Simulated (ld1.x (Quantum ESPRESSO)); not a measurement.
## Building the PAW potential for magnesium (Mg) (PBE, non-relativistic).

Mg (Z = 12), PAW, made with ld1.x (Quantum ESPRESSO) 7.5 (PBE, non-relativistic). Core [He] 2s2, reference 2p6 3s1.75 3p0.25. Waves: 3s (bound): rcut 1.80, rcutus 2.15 bohr; 3s channel at 4.15 Ry: rcut 1.80, rcutus 2.15 bohr; 2p (bound): rcut 1.10, rcutus 1.35 bohr; 3p (bound): rcut 1.10, rcutus 1.35 bohr. Local part: all-electron potential smoothed inside 2.15 bohr (lloc = -1). Core correction: Bessel-smoothed model core inside 1.30 bohr. Augmentation charge: PSQ, inside the norm-conserving radii.

All-electron outer shells of the reference configuration (PBE, non-relativistic, ld1.x):

```tsv
shell	level (eV)	outermost node (bohr)	outermost maximum (bohr)
2s	-80.10	0.18	0.55
2p	-47.20	–	0.48
3s	-4.96	0.90	2.53
3p	-1.54	0.96	3.41
```

Results:

```
Cutoffs needed                            : 45 Ry and 80 Ry (the cutoffs (Ry, on a coarse ladder) from which the occupation-weighted sum of valence levels, in a spherical-Bessel basis at the reference potential, stays within 10 and 1 mRy of its value at 400 Ry)
Ghost test                                : no extra level below or beside the all-electron valence levels (s, p, d, f tested) (spherical-Bessel basis up to 400 Ry, 20 bohr box)
Configuration tests                       : test run stopped at test 5 of 7 (negative rho), 1 before it not solved; not counted: 2p6 3s0 3p0 (solver errors, printed error -633 eV)
Lowest eigenvalue of the overlap operator : 0.14 (p channel)
Density cutoff estimated by the generator : 230 Ry
```

Generation and tests took about 1.1 s on one core of a shared server CPU.
